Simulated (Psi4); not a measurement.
AgCl, triplet, at a GFN2-xTB geometry (such geometries of metal compounds can be far from the true shape) (an excited spin state: the ground state of AgCl is a closed-shell singlet) (core potentials on Ag).

Input for Psi4:
```
memory 2 GB

molecule mol {
0 3
  Ag   -0.000000   -0.000000   -0.659236
  Cl    0.000000    0.000000    1.822593
}

set basis def2-svpd
set reference uks
set scf_type pk
set puream true
set d_convergence 1e-8
set dft_radial_points 99
set dft_spherical_points 590

energy('bhhlyp')
print_variables()
```

Problem. What is the computed number of basis functions (BHHLYP/def2-SVPD in Psi4 1.11)?

Solution. 61

Problem. Estimate the dipole moment that BHHLYP/def2-SVPD returns for this input.

Solution. 0.50 D

Problem. Predict the total energy from BHHLYP/def2-SVPD.

Solution. -606.8387 Eh

Problem. Estimate the <S^2> that BHHLYP/def2-SVPD returns for this input.

Solution. 2.008

Problem. What nuclear repulsion energy does BHHLYP/def2-SVPD give?

Solution. 68.8703 Eh

These values belong to the state on which the SCF converged, which isn't shown to be the lowest.
